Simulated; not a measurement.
Species: the radium ion Ra+. Configuration: [Rn] 7s1 (the NIST ground configuration). Calculated with a radial shooting solver on a logarithmic mesh with Libxc functionals: Dirac Kohn-Sham, BLYP, spin-unpolarised, spherical densities, finite nucleus; Fermi nuclear charge, rms radius 5.7211 fm.

Radial electron density D(r) = 4 pi r^2 rho(r):

r (bohr)   D(r) (e/bohr)
0.0007831          12.91
0.001078           20.10
0.001485           30.63
0.002045           45.38
0.002816           64.75
0.003879           87.76
0.005341           111.0
0.007356           128.4
0.01013            133.2
0.01395            125.1
0.01921            117.4
0.02646            130.1
0.03643            159.4
0.05017            165.7
0.0691             139.9
0.09592            144.1
0.1321             160.3
0.1819             114.5
0.2505             100.8
0.345              109.7
0.4751             60.79
0.6542             35.58
0.901              26.03
1.241              12.79
1.709              7.199
2.353              3.493
3.24               1.095
4.463             0.3635
6.146             0.1001
8.463            0.01021
11.65          0.0002451

D(r) has 4 maxima, at r = 0.00958, 0.0449, 0.125, 0.313 bohr, and minima at 0.0192, 0.0792, 0.224 bohr, inside which lie 2.05, 10.93, 30.15 electrons.

The run behind this needed 0.18 s on one thread (processor not recorded).
